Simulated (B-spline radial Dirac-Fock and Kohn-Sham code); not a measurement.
# Core and valence levels of Lr⁵³⁺

System: Lr⁵³⁺, 1s2 2s2 2p6 3s2 3p6 3d10 4s2 4p6 4d10 4f4; nuclear rms radius 5.9465 fm (A = 266).

Input of the calculation (task.json; shells as n, l, electrons):

```json
{"items": [{
  "Z": 103,
  "q": 53,
  "cfg": [[1, 0, 2], [2, 0, 2], [2, 1, 6], [3, 0, 2], [3, 1, 6], [3, 2, 10], [4, 0, 2], [4, 1, 6], [4, 2, 10], [4, 3, 4]],
  "A": 266,
  "rrms": 5.9465,
  "do": ["binding"]
}]}
```

Command: `python xray_run.py task.json out`

Model: Dirac-Fock energy differences between relaxed states, corrected for Breit and QED terms. Program: a radial B-spline solver. The model has no electron correlation. Energies are counted from the vacuum level.

All terms are in eV, carry their sign (relaxation lowers the binding energy) and add up to the binding energy; ⟨r⟩ is the mean radius of the orbital in the initial state.

```csv
subshell,−ε (Koopmans),relaxation,Gaunt,retardation,self-energy,vacuum polarisation,binding energy,⟨r⟩ (bohr)
1s,156795.5,-85.17,-796.90,77.71,-550.77,164.86,155605.2,0.011
2s,32931.1,-38.89,-105.62,8.80,-98.14,29.00,32726.2,0.047
2p1/2,31954.6,-45.58,-174.80,14.88,-15.17,5.25,31739.2,0.037
2p3/2,25116.0,-36.94,-103.81,26.32,-9.23,-0.77,24991.5,0.049
3s,10567.1,-13.53,-23.54,2.14,-23.36,7.02,10515.8,0.123
3p1/2,10121.8,-15.08,-37.40,2.56,-4.33,1.43,10069.0,0.114
3p3/2,8464.1,-11.76,-22.14,5.78,-2.72,-0.23,8433.1,0.135
3d3/2,7789.4,-14.78,-16.74,1.67,1.19,-0.27,7760.5,0.115
3d5/2,7480.0,-13.68,-12.19,1.83,0.45,-0.24,?,0.121
4s,4549.1,-2.59,-7.38,0.77,-7.21,2.18,4534.8,0.255
4p1/2,4340.7,-2.83,-11.30,0.85,-1.31,0.46,4326.6,0.250
4p3/2,3825.0,-2.05,-6.56,1.85,-0.85,-0.07,3817.3,0.282
4d3/2,3503.3,-2.39,-4.72,0.56,0.33,-0.08,3497.0,0.271
4d5/2,3408.0,-2.12,-3.39,0.63,0.11,-0.07,3403.2,0.280
4f,3022.0,-2.70,-1.17,0.21,0.28,-0.06,3018.6,0.257
```

Q: Which binding energy belongs in the row of 3d5/2?

A: 7456.2 eV, the sum of the terms in that row (to rounding).

For the deepest level, K (1s), the Breit terms make up -0.462 % of the binding energy, QED -0.248 % and orbital relaxation -0.055 %.

Spin-orbit splittings: 2p 6747.7 eV, 3p 1636.0 eV, 3d 304.3 eV, 4p 509.3 eV, 4d 93.79 eV.

Going to the tabulated ground configuration of the next ion removes an electron from N6,7 (4f), computed at 3018.6 eV. NIST lists 2960 ± 150 eV as the ionisation energy of this species (theoretical), -58.56 eV from the computed value, within the stated uncertainty.
